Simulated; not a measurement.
Cost against result

Saddle point of CH9NOSi, closed shell (CH₇NSi ([CH3][SiH2][NH2]) + H₂O → CH₆OSi ([CH3][SiH2][OH]) + NH₃; bonds formed: Si1–O7, N2–H6; bonds broken: Si1–N2, H6–O7), PBE0-D4/def2-TZVP structure:

```xyz
13
angstrom
Si -0.6226 0.0707 0.2238
N 0.4671 -1.3844 0.7280
H -1.9283 -0.3023 -0.3920
H -1.1156 0.3302 1.6425
C 0.2234 1.6994 -0.1258
H 0.5957 -1.4637 -0.4628
O 0.2546 -0.7185 -1.4583
H -0.0317 -2.1223 1.2087
H 1.2813 -1.1347 1.2759
H 1.2263 1.6896 0.3150
H -0.3259 2.5169 0.3466
H 0.3350 1.8825 -1.1934
H -0.3592 -1.0636 -2.1084
```

Barriers are electronic and count from the start structure reached by relaxing down the imaginary mode.

Computed with an electronic-structure code (basis: as named in each row); correlated methods freeze the cores. B3LYP uses VWN-RPA correlation. Extrapolation: Hartree–Fock as exp(−7.88 √X), correlation as X^−2.97.

Times are rough, for one single point on 4 threads of a shared host (Arm Neoverse V1).

The estimate by CCSD(T) at an estimated basis limit (MP2 extrapolated from triple and quadruple zeta, plus CCSD(T) − MP2 in triple zeta) is 1.240 eV.

| method | basis | time (s) | barrier (eV) | method less estimate |
| --- | --- | --- | --- | --- |
| HF | STO-3G | under 1 | 1.892 | 0.653 |
| PBE-D4 | STO-3G | under 1 | 0.017 | -1.223 |
| SPW92 | def2-SVP | under 1 | 0.520 | -0.720 |
| B3LYP-D4 | 6-31G | under 1 | 0.778 | -0.462 |
| PBE-D4 | def2-SVP | under 1 | 0.839 | -0.401 |
| PBE0-D4 | def2-SVP | 1 | 0.988 | -0.251 |
| SPW92 | def2-TZVPP | 1 | 0.684 | -0.556 |
| PBE-D4 | def2-TZVPP | 2 | 0.985 | -0.255 |
| BLYP-D4 | def2-TZVPP | 2 | 1.139 | -0.101 |
| B3LYP-D4 | def2-TZVPP | 2 | 1.219 | -0.020 |
| BHLYP-D4 | def2-TZVPP | 3 | 1.356 | 0.116 |
| PBE0-D4 | def2-TZVPP | 3 | 1.105 | -0.134 |
| CAM-B3LYP-D4 | def2-TZVPP | 3 | 1.210 | -0.030 |
| wB97M-V | def2-SVP | 4 | 1.024 | -0.215 |
| r2SCAN-D4 | def2-TZVPP | 4 | 1.060 | -0.179 |
| r2SCAN0-D4 | def2-TZVPP | 5 | 1.147 | -0.093 |
| CCSD(T) | def2-SVP | 5 | 1.236 | -0.003 |
| B2PLYP | def2-TZVPP | 6 | 1.241 | 0.001 |
| PBE-QIDH | def2-TZVPP | 6 | 1.173 | -0.067 |
| RPA on PBE | def2-TZVPP | 6 | 1.220 | -0.019 |
| wB97X-V | def2-TZVPP | 8 | 1.191 | -0.049 |
| wB97M-V | def2-TZVPP | 8 | 1.162 | -0.077 |
| B97M-V | def2-TZVPP | 9 | 1.205 | -0.035 |
| MP2 | def2-QZVPP | 35 | 1.183 | -0.057 |
| CCSD(T) | def2-TZVPP | 170 | 1.237 | -0.003 |

All methods are single points on the PBE0-D4 structures.

T1 diagnostic: at most 0.011.

The step is the kind of ligand exchange by which a precursor binds to a hydroxyl group, or is hydrolysed, in atomic layer deposition of oxides.

Labels in which every atom is bracketed show which atoms are joined, not bond orders.
